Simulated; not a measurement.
Reaction (ligand exchange at the Si–C bond): `O[SiH](F)C[SiH3]` + `[OH][AlH2]` → `[AlH2][O][SiH3]` + `C[SiH](O)F`

Gas-phase electronic energies from the program, PBE0-D4/def2-TZVP geometries. CCSD(T)/CBS adds triple-zeta CCSD(T) − MP2 to the extrapolated MP2 energy (def2 sets, frozen cores). This one scheme is used for every species. Functionals use def2-TZVPP. B3LYP here is the variant with VWN-RPA as its local correlation; programs differ in this. One conformer a species, not always the lowest.

`O[SiH](F)C[SiH3]`:

Cartesian coordinates in Å:
```
O -1.623 -2.088 -0.649
Si -0.910 -0.626 -0.786
F 0.005 -0.595 -2.099
C 0.183 -0.198 0.645
Si 1.055 1.461 0.526
H -1.081 -2.857 -0.467
H -2.015 0.334 -0.978
H -0.432 -0.205 1.553
H 0.945 -0.977 0.768
H 1.741 1.777 1.807
H 0.069 2.537 0.243
H 2.064 1.438 -0.563
```

`[OH][AlH2]`:

Z-matrix (Å, degrees):
```
Al
O 1 1.696
H 1 1.585 2 119.7
H 1 1.577 2 116.0 3 -180.0
H 2 0.956 1 123.4 3 -0.0
```

`[AlH2][O][SiH3]`:

```xyz
8

Al   -0.842    1.498    0.738
O    -0.070    0.158    0.077
Si    0.648   -1.148   -0.566
H    -0.427    2.927    0.209
H    -1.935    1.249    1.850
H     1.858   -1.500    0.222
H     1.052   -0.876   -1.972
H    -0.285   -2.307   -0.557
```

`C[SiH](O)F`:

Cartesian coordinates in Å:
```
C 0.589 0.748 0.655
Si -0.216 -0.217 -0.704
O -0.622 -1.737 -0.260
F -1.530 0.588 -1.141
H 0.847 1.753 0.311
H 1.507 0.255 0.986
H -0.075 0.850 1.517
H 0.631 -0.373 -1.904
H -1.132 -1.866 0.540
```

```tsv
level	ΔE (kcal/mol)	difference from CCSD(T)/CBS
r2SCAN-D4	-24.9	0.2
PBE0-D4	-23.2	1.9
B3LYP-D4	-26.0	-0.9
ωB97X-V	-25.1	0.0
ωB97M-V	-24.8	0.3
B2PLYP	-26.9	-1.8
PBE	-22.4	2.7
r2SCAN	-25.1	0.0
PBE0	-23.8	1.3
HF/def2-TZVPP	-31.9	-6.8
SCS-MP2/def2-TZVPP	-26.8	-1.7
CCSD(T)/def2-TZVPP	-25.2	-0.1
HF/def2-QZVPP	-32.3	-7.2
MP2/def2-QZVPP	-25.5	-0.4
SCS-MP2/def2-QZVPP	-26.9	-1.8
HF/CBS(def2)	-32.4	-7.3
CCSD(T)/CBS	-25.1	0
```

Largest T1 diagnostic among the species: 0.012.

The D4 term adds +1.1 kcal/mol with B3LYP and +0.6 kcal/mol with PBE0; it sums over pairs of atoms, weighted by their polarisabilities, and B3LYP, whose exchange is more repulsive, gets the larger term. From PBE to PBE0 (25 % exact exchange), in def2-TZVPP and without D4, ΔE moves by −1.4 kcal/mol. In def2-TZVPP, CCSD(T) changes the Hartree–Fock value by +6.6 kcal/mol (the triples alone add +1.0 kcal/mol) and MP2 changes it by +6.4 kcal/mol.

CCSD(T)/CBS has its own doubt, a few kJ/mol and more with outer-core shells, so smaller differences from it don't rank the levels.

Wall-clock times of runs on species here (5 to 12 atoms): PBE0-D4/def2-TZVPP single point (4 runs), 0.7 to 5.5 s each on 2 to 4 threads; B3LYP-D4/def2-TZVPP single point (4 runs), 0.85 to 9 s each on 2 to 4 threads; wB97X-V/def2-TZVPP single point (4 runs), 2 to 13 s each on 2 to 4 threads; PBE0-D4/def2-TZVP relaxation (4 runs), 2.9 to 72 s each on 2 to 4 threads; PBE0-D4/def2-TZVP vibrational analysis (3 runs), 22 s to 1.8 min each on 2 to 4 threads; CCSD(T)/def2-QZVPP single point, 30 s on 2 threads. They ran on Arm Neoverse V1 or Intel Xeon 6975P-C (where recorded). Some hosts were shared with other jobs. The program was a development build.
